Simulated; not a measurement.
Reactions of BH9O3Si3, SMILES `[SiH3]OB(O[SiH3])O[SiH3]`.

Calculated with an electronic-structure code (gas phase, PBE0-D4/def2-TZVP geometries, no zero-point term in ΔE). CBS: MP2 limit from def2 TZ/QZ plus the TZ coupled-cluster correction, frozen cores. This one scheme is used for every species. DFT in def2-TZVPP. Elements past krypton have def2 core potentials. For Br, Ga, Ge, In outer-core shells are correlated without core-valence functions, which leaves a few kJ/mol of doubt a bond. Scalar relativity is left out up to krypton. One conformer a species, not always the lowest.

```
                                                                                               reaction  PBE0-D4 (eV)  B2PLYP (eV)  CCSD(T)/CBS(def2) (eV)
             `[SiH3]OB(O[SiH3])O[SiH3]` + `[OH][InH][Br]` → `[SiH3][O][InH][Br]` + `OB(O[SiH3])O[SiH3]`         -0.07        -0.04                   -0.06
        `[SiH3]OB(O[SiH3])O[SiH3]` + `F[SiH2]N[SiH3]` → `F[SiH2]N([SiH3])[SiH3]` + `OB(O[SiH3])O[SiH3]`          0.45         0.58                    0.51
              `[SiH3]OB(O[SiH3])O[SiH3]` + `[AlH2][SiH3]` → `[AlH2][SiH2][SiH3]` + `OB(O[SiH3])O[SiH3]`          0.73         0.99                    0.94
         `[SiH3]OB(O[SiH3])O[SiH3]` + `[SiH2]1[SiH2]S1` → `[SiH3][SiH]1[SiH2]S1` + `OB(O[SiH3])O[SiH3]`          0.73         0.98                    0.93
                          `[SiH3]OB(O[SiH3])O[SiH3]` + `OC(O)O` → `OC(O)O[SiH3]` + `OB(O[SiH3])O[SiH3]`          0.16         0.18                    0.18
              `[SiH3]OB(O[SiH3])O[SiH3]` + `OB(O)O[SiH3]` → `OB(O[SiH3])O[SiH3]` + `OB(O[SiH3])O[SiH3]`          0.24         0.30                    0.28
                 `[SiH3]OB(O[SiH3])O[SiH3]` + `CB[SiH2]Cl` → `CB[SiH]([SiH3])Cl` + `OB(O[SiH3])O[SiH3]`          0.73         1.01                    0.95
`[SiH3]OB(O[SiH3])O[SiH3]` + `O[Si](F)(Cl)O[SiH3]` → `F[Si](Cl)(O[SiH3])O[SiH3]` + `OB(O[SiH3])O[SiH3]`         -0.06        -0.04                   -0.05
 `[SiH3]OB(O[SiH3])O[SiH3]` + `[OH][GeH]([OH])[OH]` → `[OH][GeH]([OH])[O][SiH3]` + `OB(O[SiH3])O[SiH3]`          0.00         0.03                    0.02
                 `[SiH3]OB(O[SiH3])O[SiH3]` + `[BH2][GaH2]` → `[BH2][GaH][SiH3]` + `OB(O[SiH3])O[SiH3]`          0.65         0.86                    0.82
```

Largest T1 diagnostic: 0.014, for `[SiH3][SiH]1[SiH2]S1`.

Wall times of runs on species here (5 to 16 atoms): PBE0-D4/def2-TZVPP single point (21 runs), 1.4 to 11 s each on 2 to 4 threads, plus one NVIDIA H100 GPU for 4 of the runs; PBE0-D4/def2-TZVP relaxation (21 runs), 5.5 s to 4.3 min each on 2 to 4 threads, plus one NVIDIA H100 GPU for 6 of the runs; CCSD(T)/def2-TZVPP single point (21 runs), 2 s to 13 min each on 2 to 4 threads, plus one NVIDIA H100 GPU for 6 of the runs; PBE0-D4/def2-TZVP vibrational analysis (15 runs), 33 s to 4 min each on 2 to 4 threads, plus one NVIDIA H100 GPU for 2 of the runs. They ran on various AMD EPYC, Arm Neoverse and Intel Xeon processors (where recorded). Some hosts and some GPUs were shared with other jobs. The program was a development build.
